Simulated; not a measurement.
`CC([SiH3])Cl` + `[OH][AlH2]` → `[AlH2][O][SiH3]` + `CCCl`  (ligand exchange at the Si–C bond)

Gas-phase electronic energies from the program, PBE0-D4/def2-TZVP geometries. CCSD(T)/CBS adds triple-zeta CCSD(T) − MP2 to the extrapolated MP2 energy (def2 sets, frozen cores). This one scheme is used for every species. DFT in def2-TZVPP.

```json
{"level": "LDA (SPW92)", "ΔE (kJ/mol)": "-102.6"}
{"level": "revPBE", "ΔE (kJ/mol)": "-111.2"}
{"level": "MP2/def2-TZVPP", "ΔE (kJ/mol)": "-120.9"}
{"level": "SCS-MP2/def2-QZVPP", "ΔE (kJ/mol)": "-127.5"}
```

(1) What does CCSD(T)/CBS give? (Best estimate.)

Largest T1 diagnostic among the species: 0.012.

Answers

(1) Computed: -119.8 kJ/mol. The listed levels differ from it by 17.2, 8.6, -1.1, -7.7 kJ/mol.

Leaving LDA and LC-ωPBE aside and taking each functional with its dispersion term where it has one, the values, not all of them listed here, spread over 31.6 kJ/mol, from BHLYP-D4 to revPBE-D4. LDA lies +6.0 kJ/mol from PBE without D4. From BLYP to BHLYP (50 % exact exchange), in def2-TZVPP and without D4, ΔE moves by −14.6 kJ/mol. The D4 term adds +6.4 kJ/mol with B3LYP and +3.4 kJ/mol with PBE0; it sums over pairs of atoms, weighted by their polarisabilities, and B3LYP, whose exchange is more repulsive, gets the larger term.

CCSD(T)/CBS has its own doubt, a few kJ/mol and more with outer-core shells, so smaller differences from it don't rank the levels.

B3LYP here is the variant with VWN-RPA as its local correlation; programs differ in this.

Wall times of runs on species here (5 to 11 atoms): revPBE-D4/def2-TZVPP single point (4 runs), 0.5 to 2.1 s each; PBE0-D4/def2-TZVPP single point (4 runs), 0.7 to 2.9 s each; MP2/def2-QZVPP single point (3 runs), 4.2 to 20 s each; PBE0-D4/def2-TZVP vibrational analysis (4 runs), 22 s to 2.2 min each. They ran on 2 to 4 threads of Arm Neoverse V1 or Intel Xeon 6975P-C (where recorded). Some hosts were shared, so the times are rough. The program was a development build.
